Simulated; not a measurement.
`C[O][In]([CH3])[NH2]` + H₂ → `C[O][InH][CH3]` + NH₃ at 700 K and 1 bar (hydrogenolysis of the In–N bond).

Isolated molecules relaxed with PBE0-D4/def2-TZVP; ΔE leaves out vibrations. CBS: MP2 limit from def2 TZ/QZ plus the TZ coupled-cluster correction, frozen cores. This one scheme is used for every species. def2 core potentials past Kr. For In outer-core shells are correlated without core-valence functions, which leaves a few kJ/mol of doubt a bond. One conformer a species, not always the lowest.

| species | CCSD(T)/CBS energy (Eh) | H − E (kJ/mol) | S (J/(mol·K)) |
| --- | --- | --- | --- |
| `C[O][In]([CH3])[NH2]` | -400.62362 | 362.5 | 563.6 |
| H₂ | -1.17544 | 46.8 | 155.3 |
| `C[O][InH][CH3]` | -345.29152 | 295.5 | 488.3 |
| NH₃ | -56.50880 | 116.9 | 226.5 |

H − E and S are ideal-gas, rigid-rotor, harmonic terms from PBE0-D4/def2-TZVP, for one conformer and one mirror image of each species. For small species the MP2-based limit differs from directly extrapolated CCSD(T) by up to some mEh (0.8 for H₂); such offsets cancel only in part. 1 Eh = 2625.50 kJ/mol, R = 8.31446 J/(mol·K).

Task: By hand: ΔE, ΔH, ΔS and ΔG.

Result: ΔE = (-345.29152) + (-56.50880) − (-400.62362) − (-1.17544) = -0.00126 Eh = -3.3 kJ/mol. Δ(H − E) = 295.5 + 116.9 − 362.5 − 46.8 = 3.1, so ΔH = -0.2 kJ/mol. ΔS = 488.3 + 226.5 − 563.6 − 155.3 = -4.1 J/(mol·K). ΔG = -0.2 − 700 × (-4.1)/1000 = 2.7 kJ/mol.

Task: By hand: the equilibrium constant, and the temperature at which ΔG would vanish if ΔH and ΔS stayed fixed.

Result: log₁₀ K = −ΔG/(RT ln 10) = -0.2. ΔG = 0 at ΔH/ΔS = 49 K, though so small a ΔH makes that figure unsure.

TΔS isn't small against ΔH here. The sign of ΔG lies within the doubt. A doubt of 5 kJ/mol in ΔE shifts log₁₀ K by 0.4 here. Other conformers and mirror images would add mixing entropy, several J/(mol·K) or more a flexible species. Modes under 60 cm⁻¹, often nearly free rotors, make the harmonic entropy too high. These are equilibria of isolated gas molecules and say nothing of rates. Largest T1 diagnostic: 0.015 (customary marks: 0.02 for closed shells, 0.045 for open ones).

Wall times of runs on species here (2 to 13 atoms): PBE0-D4/def2-TZVP relaxation (4 runs), 0.15 to 78 s each on 2 to 4 threads, plus one NVIDIA H100 GPU for one of the runs; PBE0-D4/def2-TZVP vibrational analysis (4 runs), 0.15 s to 2.6 min each on 2 to 4 threads, plus one NVIDIA H100 GPU for one of the runs. They ran on AMD EPYC 7R13 or Arm Neoverse V2 (where recorded). Some hosts and some GPUs were shared, so the times are rough. The program was a development build.
